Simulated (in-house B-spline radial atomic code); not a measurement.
Whole-atom quantities along the 71-electron series, configuration [Xe] 4f14 5d3. Breit and QED terms are first order and not part of the total energy; the density at the nucleus is averaged over the nuclear charge. Computed with a B-spline radial code for spherical atoms: Dirac-Hartree-Fock, average of the configuration, finite nuclei.

| ion | Z | E/Z² (Eh) | Σ<r²> (bohr²) | n(0)/Z³ (bohr⁻³) | Lamb diamagnetic shielding (ppm) | repulsion over attraction | Breit energy (eV) | self-energy (eV) | vacuum polarisation (eV) | Dirac less non-relativistic energy (Eh) |
| --- | --- | --- | --- | --- | --- | --- | --- | --- | --- | --- |
| Ta2+ | 73 | -2.9304 | 41.099 | 3.1035 | 9461.89 | 0.14846 | 437.5 | 361.7 | -64.261 | -816.74 |
| W3+ | 74 | ? | ? | ? | ? | ? | ? | ? | ? | ? |
| Re4+ | 75 | -2.9697 | 31.96 | 3.3573 | 9863.51 | 0.1462 | 480.8 | 401.36 | -73.385 | -923.2 |
| Os5+ | 76 | -2.9892 | 29.002 | 3.4868 | 10066.6 | 0.14498 | 503.61 | 422.52 | -78.369 | -980.52 |
| Ir6+ | 77 | -3.0087 | 26.583 | 3.6359 | 10271.5 | 0.14372 | 527.24 | 444.63 | -83.678 | -1040.8 |
| Pt7+ | 78 | -3.0281 | 24.544 | 3.7847 | 10478.2 | 0.14242 | 551.68 | 467.71 | -89.308 | -1104.07 |
| Au8+ | 79 | -3.0475 | 22.79 | 3.9453 | 10687.1 | 0.14109 | 576.97 | 491.81 | -95.294 | -1170.49 |
| Hg9+ | 80 | -3.0667 | 21.259 | 4.1096 | 10898.2 | 0.13975 | 603.12 | 516.99 | -101.65 | -1240.18 |
| Tl10+ | 81 | -3.086 | 19.906 | 4.2881 | 11111.6 | 0.13839 | 630.17 | 543.28 | -108.4 | -1313.3 |
| Pb11+ | 82 | -3.1051 | 18.7 | 4.4718 | 11327.4 | 0.13702 | 658.12 | 570.74 | -115.57 | -1389.95 |
| Bi12+ | 83 | -3.1243 | 17.616 | 4.6677 | 11545.7 | 0.13564 | 687.01 | 599.41 | -123.2 | -1470.32 |
| Po13+ | 84 | -3.1434 | 16.636 | 4.8658 | 11766.7 | 0.13425 | 716.86 | 629.34 | -131.28 | -1554.49 |
| At14+ | 85 | -3.1625 | 15.745 | 5.1027 | 11990.8 | 0.13285 | 747.71 | 660.58 | -139.93 | -1642.82 |
| Rn15+ | 86 | -3.1815 | 14.932 | 5.274 | 12217.1 | 0.13146 | 779.52 | 693.17 | -148.97 | -1734.91 |
| Fr16+ | 87 | -3.2005 | 14.185 | 5.5229 | 12447.1 | 0.13006 | 812.41 | 727.22 | -158.71 | -1831.69 |
| Ra17+ | 88 | -3.2196 | 13.498 | 5.7755 | 12680.2 | 0.12866 | 846.36 | 762.79 | -169.05 | -1932.96 |
| Ac18+ | 89 | -3.2387 | 12.864 | 6.0856 | 12917.2 | 0.12726 | 881.44 | 799.96 | -180.16 | -2039.2 |
| Th19+ | 90 | ? | ? | ? | ? | ? | ? | ? | ? | ? |
| Pa20+ | 91 | ? | ? | ? | ? | ? | ? | ? | ? | ? |
| U21+ | 92 | -3.2959 | 11.22 | 6.9196 | 13648.1 | 0.12307 | 993.45 | 921.76 | -217.4 | -2387.08 |

(1) Fill in the row of W3+.

(2) Fill in the row of Th19+.

(3) Fill in the row of Pa20+.

(4) With what power of Z does the column «Breit energy (eV)» change over this range?

Answers

(1) E/Z² (Eh): -2.9501; Σ<r²> (bohr²): 35.758; n(0)/Z³ (bohr⁻³): 3.2259; Lamb diamagnetic shielding (ppm): 9662.02; repulsion over attraction: 0.14737; Breit energy (eV): 458.77; self-energy (eV): 381.1; vacuum polarisation (eV): -68.684; Dirac less non-relativistic energy (Eh): -868.63.

(2) E/Z² (Eh): -3.2577; Σ<r²> (bohr²): 12.276; n(0)/Z³ (bohr⁻³): 6.3182; Lamb diamagnetic shielding (ppm): 13156.8; repulsion over attraction: 0.12586; Breit energy (eV): 917.59; self-energy (eV): 838.76; vacuum polarisation (eV): -191.73; Dirac less non-relativistic energy (Eh): -2149.8.

(3) E/Z² (Eh): -3.2769; Σ<r²> (bohr²): 11.729; n(0)/Z³ (bohr⁻³): 6.688; Lamb diamagnetic shielding (ppm): 13401.3; repulsion over attraction: 0.12446; Breit energy (eV): 954.98; self-energy (eV): 879.36; vacuum polarisation (eV): -204.38; Dirac less non-relativistic energy (Eh): -2266.27.

(4) A fit of the logarithm of its size against log Z from Z = 73 to 92 has slope 3.54.

Timing: 40 timed runs behind this took 0.07 to 2.2 s of wall time each (median 0.67 s), on one thread (processor not recorded).
